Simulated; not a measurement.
Program: an electronic-structure code.

The input (input.yaml):

```yaml
crystal:
  periodic: [false, false, false]
  atoms:
    - { symbol: P, position_ang: [-0.784236, -2.587731, -0.223769] }
    - { symbol: B, position_ang: [-0.241089, -0.825966, -0.09477] }
    - { symbol: C, position_ang: [1.186497, -0.301244, -0.57331] }
    - { symbol: O, position_ang: [1.17066, 1.125449, -1.013307] }
    - { symbol: C, position_ang: [0.327443, 1.888467, -0.05317] }
    - { symbol: Si, position_ang: [-1.194588, 0.822719, 0.362756] }
    - { symbol: H, position_ang: [-1.473747, -2.710637, 0.992919] }
    - { symbol: H, position_ang: [0.38904, -3.233614, 0.199631] }
    - { symbol: H, position_ang: [1.638558, -0.866089, -1.414595] }
    - { symbol: H, position_ang: [1.893773, -0.42575, 0.289582] }
    - { symbol: H, position_ang: [0.909893, 2.128839, 0.865183] }
    - { symbol: H, position_ang: [0.102021, 2.849087, -0.553411] }
    - { symbol: H, position_ang: [-2.31564, 1.144325, -0.494255] }
    - { symbol: H, position_ang: [-1.621685, 0.962845, 1.739315] }
basis:
  gaussian: { orbitals: STO-3G }
hamiltonian:
  xc: b3lyp
  dispersion: d4
neb:
  order_check: false
  images: 4
  f_tol: 0.05
  max_iterations: 8
  initial_path: idpp
  climbing: false
  final_atoms:
    - { symbol: P, position_ang: [-0.42624933, -2.5857187, 0.65984942] }
    - { symbol: B, position_ang: [-0.1400466, -0.83219694, 0.14593214] }
    - { symbol: C, position_ang: [1.23716268, -0.29991179, -0.45820813] }
    - { symbol: O, position_ang: [1.12984483, 1.06518674, -1.0508416] }
    - { symbol: C, position_ang: [0.29379048, 1.89364642, -0.14069909] }
    - { symbol: Si, position_ang: [-1.15248008, 0.81465734, 0.46703909] }
    - { symbol: H, position_ang: [-1.77452176, -2.71645892, 0.29106439] }
    - { symbol: H, position_ang: [0.10039929, -3.2525064, -0.45835339] }
    - { symbol: H, position_ang: [1.67608166, -0.93276452, -1.25708771] }
    - { symbol: H, position_ang: [1.99025771, -0.29856471, 0.37427848] }
    - { symbol: H, position_ang: [0.90327576, 2.26013778, 0.71621335] }
    - { symbol: H, position_ang: [0.00072553, 2.78148823, -0.73180555] }
    - { symbol: H, position_ang: [-2.32350564, 0.98315936, -0.36646443] }
    - { symbol: H, position_ang: [-1.52783454, 1.0905461, 1.83788204] }
  n_images: 5
```

Launched with:

```bash
$ dft run input.yaml --threads 1 --pin off --max-ram 2048MiB --backend cpu --events-out ev --progress --plain --runs-dir out
```

Problem. What happens when this is run?

Solution. The program refused the input.

```
Error: YAML parse error: error: line 45 column 3: unknown field `n_images`, expected one of images, spring, climbing, order_check, relax_end_points, f_tol, exx_force_gate, max_iterations, max_displacement, density_extrapolation, optimiser, initial_path, freeze_fraction, magnetization_jump, magnetization_bend, levels_near_fermi, parallel_images, constraints, final_atoms
  --> <input>:45:3
   |
43 |     - { symbol: H, position_ang: [-2.32350564, 0.98315936, -0.36646…
44 |     - { symbol: H, position_ang: [-1.52783454, 1.0905461, 1.8378820…
45 |   n_images: 5
   |   ^ unknown field `n_images`, expected one of images, spring, climbing, order_check, relax_end_points, f_tol, exx_force_gate, max_iterations, max_displacement, density_extrapolation, optimiser, initial_path, freeze_fraction, magnetization_jump, magnetization_bend, levels_near_fermi, parallel_images, constraints, final_atoms
```

The B3LYP-D4/STO-3G path search behind this (14 atoms in its input) lasted 0.01 s of wall time on one thread of Intel Xeon 6975P-C (Granite Rapids). The host was shared, so the time is rough. The program was a development build.
